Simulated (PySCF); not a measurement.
Species: Cu(IH)Me, C₄H₇CuN₂ (singlet state).
Bonds: Cu1–C2, Cu1–C11, C2–N3, C2–N6, N3–C4, C4–C5, C5–N6. Hydrogens: H7 on N3; H8 on C4; H9 on C5; H10 on N6; H12, H13, H14 on C11.

Method used: PySCF, PBE0-D3(BJ)/def2-SVP geometry optimisation, gas phase.

Problem. What internal coordinates does the optimisation give?

Solution. 
```csv
bond,length (Å)
Cu1–C2,1.920
Cu1–C11,1.926
"C2–N3, C2–N6",1.353
"N3–C4, C5–N6",1.378
"N3–H7, N6–H10",1.011
C4–C5,1.359
"C4–H8, C5–H9",1.086
"C11–H12, C11–H13, C11–H14",1.106
```

Bonds in one row agree within 0.01 Å and their mean is given. A selection of angles:
```csv
angle,degrees
C2–Cu1–C11,179.6
Cu1–C2–N3,129.0
N3–C2–N6,102.4
C2–N3–C4,113.0
C2–N3–H7,121.9
C4–N3–H7,125.1
N3–C4–C5,105.8
N3–C4–H8,123.3
C5–C4–H8,130.8
Cu1–C11–H12,112.1
H12–C11–H13,106.6
```

Dihedral angles: Cu1–C2–N3–C4 -179° (antiperiplanar); Cu1–C2–N6–C5 179° (antiperiplanar); C2–N3–C4–C5 0° (synperiplanar); N3–C4–C5–N6 0° (synperiplanar); C4–C5–N6–C2 0° (synperiplanar). The mirror-image conformer, all signs reversed, is as good.

The 4 C–N bonds span 1.353 Å (C2–N3) to 1.378 Å (N3–C4), a spread of 0.025 Å. The 7 heavy atoms lie in one plane (0.006 Å rms). N3 (nitrogen bonded to 2 C and H) is planar (angles 125.1°, 121.9° and 113.0°, sum 360.0°, 0.00 Å off the plane of its three neighbours).

Point group: near Cs, missed by 0.30 Å at most; the miss may be what the optimiser left on a soft mode. No PBE0-D3(BJ)/def2-SVP frequencies stand behind this structure, so it isn't proved a minimum.

Time: 2.6 min wall; peak memory 0.60 GiB. Hardware: an Arm Neoverse V1 with one thread (shared host). This is the geometry optimisation.
